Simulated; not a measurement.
Reactions of `[NH2][GeH2][Cl]`.

Gas-phase electronic energies from the program, PBE0-D4/def2-TZVP geometries. CCSD(T)/CBS is the MP2 limit (def2-TZVPP, def2-QZVPP) plus CCSD(T) − MP2 in def2-TZVPP, frozen cores. This one scheme is used for every species, atoms too. No spin–orbit coupling; open shells (•) take unrestricted orbitals. Spin–orbit coupling would lower the free atoms: a little for Cl. Bonds to Ge are less sure, by a few kJ/mol each and by 10 to 20 or more in all where they break to atoms, as the def2 sets lack core-valence functions. Scalar relativity is left out up to krypton. Each species was taken in one conformer, which may not be the lowest.

Order these by ΔE at CCSD(T)/CBS, lowest first. (Estimate.)
A. `[NH2][GeH2][Cl]` + `N[SiH](Cl)Cl` → `[Cl][GeH2][NH][SiH](Cl)Cl` + NH₃
B. `[NH2][GeH2][Cl]` + `N[SiH](N)F` → `[NH2][GeH2][NH][SiH](N)F` + HCl
C. `[NH2][GeH2][Cl]` + Cl• → `[NH][GeH2][Cl]`• + HCl
D. `[NH2][GeH2][Cl]` + `C#C[CH](O)[GeH3]` → `C#[C][GeH2][NH2]` + `O[CH](Cl)[GeH3]`
E. `[NH2][GeH2][Cl]` + `C=N` → `C=[N][GeH2][NH2]` + HCl

A (-9.2 kJ/mol), C (+44.9 kJ/mol), B (+56.2 kJ/mol), E (+77.3 kJ/mol), D (+91.2 kJ/mol).

Largest T1 diagnostic: 0.012, for `C#C[CH](O)[GeH3]`.

Wall-clock times of runs on species here: PBE0-D4/def2-TZVP vibrational analysis (9 runs), 1.5 s to 2.5 min each. They ran on 2 to 4 threads of AMD EPYC 7R13 or Arm Neoverse V2 (where recorded). Some shared hosts; development build.
